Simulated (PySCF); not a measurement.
Isomers of C7H7FO, one GFN2-xTB conformer each. Single-point energies are computed at PBE0/pcSseg-1 (PySCF, gas phase, no added dispersion term), electronic only.

```
                           SMILES  GFN2-xTB relative energy (kcal/mol)
                  Fc1ccc(C2CC2)o1                                 12.4
                      FCOc1ccccc1                                  0.6
CO[C@]12C=C[C@]3(F)[C@H]1[C@@H]32                                 61.5
             C#CC1=C[C@@H](F)COC1                                 49.2
                    COc1cccc(F)c1                                  0.0
                    COc1ccc(F)cc1                                  0.7
         CO[C@@]12C=C[C@@H]1C=C2F                                 70.9
         FCC1=C[C@@H]2C=C[C@H]1O2                                 39.1
                    OCc1ccc(F)cc1                                  5.1
```

Conformers: `[F:1][c:2]1[cH:3][cH:4][c:5]([CH:6]2[CH2:7][CH2:8]2)[o:9]1` with C4–C5–C6–C7 145°; `[F:1][CH2:2][O:3][c:4]1[cH:5][cH:6][cH:7][cH:8][cH:9]1` with F1–C2–O3–C4 -74°, C2–O3–C4–C5 13°; `[CH3:1][O:2][C@:3]12[CH:4]=[CH:5][C@:6]3([F:7])[C@H:8]1[C@H:9]23` with C1–O2–C3–C4 73°; `[CH:1]#[C:2][C:3]1=[CH:4][C@@H:5]([F:6])[CH2:7][O:8][CH2:9]1` with C3–C4–C5–F6 -141°, C4–C5–C7–O8 51°, C5–C7–O8–C9 -66°, C7–O8–C9–C3 45°; `[CH3:1][O:2][c:3]1[cH:4][cH:5][cH:6][c:7]([F:8])[cH:9]1` with C1–O2–C3–C4 180°; `[CH3:1][O:2][c:3]1[cH:4][cH:5][c:6]([F:7])[cH:8][cH:9]1` with C1–O2–C3–C4 180°; `[CH3:1][O:2][C@@:3]12[CH:4]=[CH:5][C@@H:6]1[CH:7]=[C:8]2[F:9]` with C1–O2–C3–C4 76°; `[F:1][CH2:2][C:3]1=[CH:4][C@@H:5]2[CH:6]=[CH:7][C@H:8]1[O:9]2` with F1–C2–C3–C4 6°; `[OH:1][CH2:2][c:3]1[cH:4][cH:5][c:6]([F:7])[cH:8][cH:9]1` with H–O1–C2–C3 56°, O1–C2–C3–C4 92°.

Task: What does PBE0/pcSseg-1 give for the same structures?

Result: 
| SMILES | PBE0/pcSseg-1 E (Eh) | PBE0/pcSseg-1 (kcal/mol) | GFN2-xTB (kcal/mol) | point group |
| --- | --- | --- | --- | --- |
| FCOc1ccccc1 | -445.46878 | 0.0 | 0.6 | C1 |
| OCc1ccc(F)cc1 | -445.46768 | 0.7 | 5.1 | – |
| COc1cccc(F)c1 | -445.46367 | 3.2 | 0.0 | Cs |
| COc1ccc(F)cc1 | -445.46136 | 4.7 | 0.7 | Cs |
| Fc1ccc(C2CC2)o1 | -445.42192 | 29.4 | 12.4 | Cs |
| FCC1=C[C@@H]2C=C[C@H]1O2 | -445.37680 | 57.7 | 39.1 | C1 |
| C#CC1=C[C@@H](F)COC1 | -445.37212 | 60.7 | 49.2 | C1 |
| CO[C@]12C=C[C@]3(F)[C@H]1[C@@H]32 | -445.33664 | 82.9 | 61.5 | C1 |
| CO[C@@]12C=C[C@@H]1C=C2F | -445.32958 | 87.3 | 70.9 | C1 |

GFN2-xTB puts COc1cccc(F)c1 lowest instead; measured from each level's own lowest isomer, the values differ by up to 21.4 kcal/mol (CO[C@]12C=C[C@]3(F)[C@H]1[C@@H]32: 61.5 against 82.9). As drawn, the lowest has an aromatic ring, which the highest lacks; the highest has a four-membered ring and a C=C bond outside aromatic rings, which the lowest lacks. Neighbours under 2.5 kcal/mol apart (FCOc1ccccc1 and OCc1ccc(F)cc1; COc1cccc(F)c1 and COc1ccc(F)cc1) can change places with a better method, another conformer or zero-point energy.

Task: Which frontier levels, dipoles and rotational constants go with these structures?

Result: 
```
                           SMILES  HOMO (eV, PBE0/pcSseg-1)  LUMO (eV)  dipole (D)       A, B, C (MHz)
                      FCOc1ccccc1                     -6.93      -0.35        1.58   4117, 1067, 878.6
                    OCc1ccc(F)cc1                     -7.28      -0.67        1.16  4596, 933.2, 825.7
                    COc1cccc(F)c1                     -6.65      -0.24        1.50   2850, 1279, 888.0
                    COc1ccc(F)cc1                     -6.44      -0.48        2.54  4959, 973.7, 818.1
                  Fc1ccc(C2CC2)o1                     -6.10       0.40        1.97   3805, 1108, 919.9
         FCC1=C[C@@H]2C=C[C@H]1O2                     -6.52      -0.79        1.53    3748, 1218, 1168
             C#CC1=C[C@@H](F)COC1                     -7.24      -1.14        1.24   2971, 1167, 872.0
CO[C@]12C=C[C@]3(F)[C@H]1[C@@H]32                     -6.77      -0.18        1.95    4254, 1236, 1085
         CO[C@@]12C=C[C@@H]1C=C2F                     -7.00      -0.67        1.10    2208, 1861, 1266
```

Run times: 9 timed runs behind this (PBE0/pcSseg-1 NMR shielding; inputs of 16 atoms) took 19 to 78 s of wall time each (median 26 s), on one thread of Arm Neoverse N1 or Intel Xeon 6975P-C (where recorded). Some hosts were shared with other jobs.
